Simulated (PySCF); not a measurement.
Calculation: PBE-D3(BJ)/def2-TZVP // r2SCAN-D4/def2-SVP (PySCF). Gas-phase values, no solvent. One relaxed conformer stands for a flexible species; it need not be the lowest. 

Reference species: [W(NH2)6] (neutral, multiplicity 1).

| Item | Value |
|---|---|
| coordination number | 6 |
| mean distance from the central atom to its bonded neighbours | 2.011 Å |
| charge on the central atom (Mulliken) | 0.83 e |

Changed species: [W(NH2)(CH3)5] (5 of 6 NH2 replaced by CH3; the reference has 0 of 6 NH2 replaced by CH3).

Predict the effect on the coordination number, mean distance from the central atom to its bonded neighbours and charge on the central atom (Mulliken).

the coordination number hardly moves; the mean distance from the central atom to its bonded neighbours increases by 0.129 Å, to 2.140 Å; the charge on the central atom (Mulliken) rises by 0.12 e, to 0.95 e.
